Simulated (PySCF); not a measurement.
Ligands exchanged one at a time, Si CH3-C2H5. Gas-phase values, no solvent. One relaxed conformer stands for each flexible species; it need not be the lowest. Strings in code marks are SMILES.

All values below come from B3LYP-D3(BJ)/def2-TZVP // B3LYP-D3(BJ)/def2-SVP (PySCF). All candidates: neutral, multiplicity 1. B3LYP has the VWN-RPA correlation part, as in Gaussian. Delta-SCF ions had no search for a lower state. Excitations are Tamm–Dancoff values on a coarser integration grid. The basis has no diffuse functions, so Rydberg states are missing or too high.

S1 excitation (TDA): 7.06 eV
vertical ionisation energy (Delta-SCF): 9.22 eV
HOMO: -7.47 eV

Problem. Say which member has these values.
(A) `C[Si](C)(C)C`
(B) `CC[Si](CC)(CC)CC`
(C) `CC[Si](C)(C)CC` (C–C–Si–C torsion 63°, C–Si–C–C torsion -57°)
(D) `CC[Si](C)(C)C` (C–C–Si–C torsion 60°)

Solution. B, `CC[Si](CC)(CC)CC`. The others give `C[Si](C)(C)C`: 7.72 eV, 10.11 eV, -8.10 eV; `CC[Si](C)(C)CC` (C–C–Si–C torsion 63°, C–Si–C–C torsion -57°): 7.13 eV, 9.42 eV, -7.48 eV; `CC[Si](C)(C)C` (C–C–Si–C torsion 60°): 7.26 eV, 9.69 eV, -7.62 eV
